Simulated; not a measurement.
`COB(Br)C(C)C` and `COB(Br)OC` differ in one atom or group.

PBE0-D4/def2-TZVP geometries, multiplicity 1. Each molecule was computed in one conformer, which needn't be the lowest.

Scalar relativity is left out up to krypton.

```json
{"property": "LUMO energy (PBE/def2-TZVPP) / eV", "`COB(Br)C(C)C`": "-1.01"}
{"property": "HOMO–LUMO gap (PBE/def2-TZVPP) / eV", "`COB(Br)C(C)C`": "5.57"}
{"property": "LUMO energy (PBE0/def2-TZVPP) / eV", "`COB(Br)C(C)C`": "-0.04"}
{"property": "HOMO energy (PBE0/def2-TZVPP) / eV", "`COB(Br)C(C)C`": "-7.87"}
{"property": "HOMO energy (ωB97M-V/def2-TZVPP) / eV", "`COB(Br)C(C)C`": "-10.12"}
{"property": "size of the dipole moment (B3LYP/def2-TZVPP) / D", "`COB(Br)C(C)C`": "3.27"}
```

Task: Give the same properties after the change, and the shifts. (An estimate is asked.)

Result: Computed: 
```json
{"property": "LUMO energy (PBE/def2-TZVPP) / eV", "`COB(Br)OC`": "-0.22", "shift": "0.79"}
{"property": "HOMO–LUMO gap (PBE/def2-TZVPP) / eV", "`COB(Br)OC`": "6.65", "shift": "1.08"}
{"property": "LUMO energy (PBE0/def2-TZVPP) / eV", "`COB(Br)OC`": "0.76", "shift": "0.80"}
{"property": "HOMO energy (PBE0/def2-TZVPP) / eV", "`COB(Br)OC`": "-8.21", "shift": "-0.34"}
{"property": "HOMO energy (ωB97M-V/def2-TZVPP) / eV", "`COB(Br)OC`": "-10.47", "shift": "-0.35"}
{"property": "size of the dipole moment (B3LYP/def2-TZVPP) / D", "`COB(Br)OC`": "2.51", "shift": "-0.76"}
```

With PBE0 the HOMO falls by 0.34 eV and the LUMO rises by 0.80 eV, so the gap widens by about 1.14 eV. PBE moves the HOMO by -0.29 eV and ωB97M-V by -0.35 eV. Dipoles are sizes alone; their direction can turn.

B3LYP here is the variant with VWN-RPA as its local correlation; programs differ in this.

Spin–orbit coupling is left out; it splits and shifts lone-pair levels of the heavy atoms by tenths of an eV.

Positive LUMOs are unbound, so they and the gaps depend on the basis.

Wall times of runs on species here (12 to 17 atoms): PBE0-D4/def2-TZVPP single point (2 runs), 3.2 to 7.5 s each; B97M-V/def2-TZVPP single point (2 runs), 6 to 11 s each; wB97M-V/def2-TZVPP single point (2 runs), 6.5 to 14 s each; PBE0-D4/def2-TZVP relaxation (2 runs), 64 s to 1.8 min each; PBE0-D4/def2-TZVP vibrational analysis, 2.3 min. They ran on one NVIDIA H100 GPU, with 2 threads (processor not recorded). Some GPUs were shared with other jobs. The program was a development build.
